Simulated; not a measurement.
Problem. Po+, configuration [Hg] 6p3. Method: Dirac Kohn-Sham, PBE, spin-unpolarised, spherical densities, point nucleus; open shells are shared between the two j in proportion to 2j + 1; speed of light set to 102.777 atomic units (0.75 times the physical value, a model run); computed with a radial shooting solver on a logarithmic mesh with Libxc functionals. Some entries of the table are withheld. Estimate them.

orbital,occ.,eigenvalue (hartree),r(max) (bohr)
1s1/2,2,(1),0.006933
2s1/2,2,-751.2959,(2)
2p1/2,2,-718.4846,0.03057
2p3/2,4,-503.5094,0.04694
3s1/2,2,-182.8998,0.1360
3p1/2,2,-169.2864,0.1251
3p3/2,4,-120.3709,0.1581
3d3/2,4,-101.9163,(3)
3d5/2,6,-94.23262,(4)
4s1/2,2,-43.71207,0.3109
4p1/2,2,(5),0.3075
4p3/2,4,(6),0.3734
4d3/2,4,-17.69198,0.3641
4d5/2,6,-15.99832,0.3816
5s1/2,2,-8.40610,0.6711
5p1/2,2,-6.34767,0.6988
4f5/2,6,(7),0.3359
4f7/2,8,(8),0.3439
5p3/2,4,-3.88142,0.8539
5d3/2,4,-1.50186,(9)
5d5/2,6,-1.28362,(10)
6s1/2,2,-1.14712,1.559
6p1/2,1,-0.67790,1.789
6p3/2,2,-0.42009,2.338

Solution. 
(1) 1s1/2 eigenvalue (hartree): -3896.804
(2) 2s1/2 r(max) (bohr): 0.04631
(3) 3d3/2 r(max) (bohr): 0.1215
(4) 3d5/2 r(max) (bohr): 0.1293
(5) 4p1/2 eigenvalue (hartree): -37.93193
(6) 4p3/2 eigenvalue (hartree): -25.61660
(7) 4f5/2 eigenvalue (hartree): -6.09082
(8) 4f7/2 eigenvalue (hartree): -5.72635
(9) 5d3/2 r(max) (bohr): 0.9798
(10) 5d5/2 r(max) (bohr): 1.035

Timing: the run behind this took 0.18 s on one thread of Arm Neoverse V2. The host was shared with other jobs, which can slow a run.
